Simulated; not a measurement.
The numbers below are computed, except where a source is named.
Q: These are the eigenvalues of the occupied orbitals of an atom or ion with whole-number occupations (Ry). Code: a radial shooting solver on a logarithmic mesh with Libxc functionals. Model: Dirac Kohn-Sham, exchange-only PBE, spin-unpolarised, spherical densities, finite nucleus; Fermi nuclear charge, rms radius of each element as measured or else 0.836 A^(1/3) + 0.57 fm.

| orbital | eigenvalue |
|---|---|
| 1s1/2 | -11058.24 |
| 2s1/2 | -2744.671 |
| 2p1/2 | -2705.809 |
| 2p3/2 | -2273.108 |

Which element is it, and in what charge state? The configuration may be excited. Open shells, if any, fill j = l - 1/2 first.

A: Z = 99, einsteinium, charge +92: Es92+ in [He] 2s2 2p3. The list shows which subshells hold electrons but not how many an open one holds; the 1s level, -5529.1 hartree, gives Z - s = 105.2 by -(Z - s)^2/2, which with screening and relativity narrows Z to a few neighbours, and the depths of the outer levels then fix element, charge and occupations together.

The run behind this needed 0.04 s of wall time on one thread (processor not recorded).
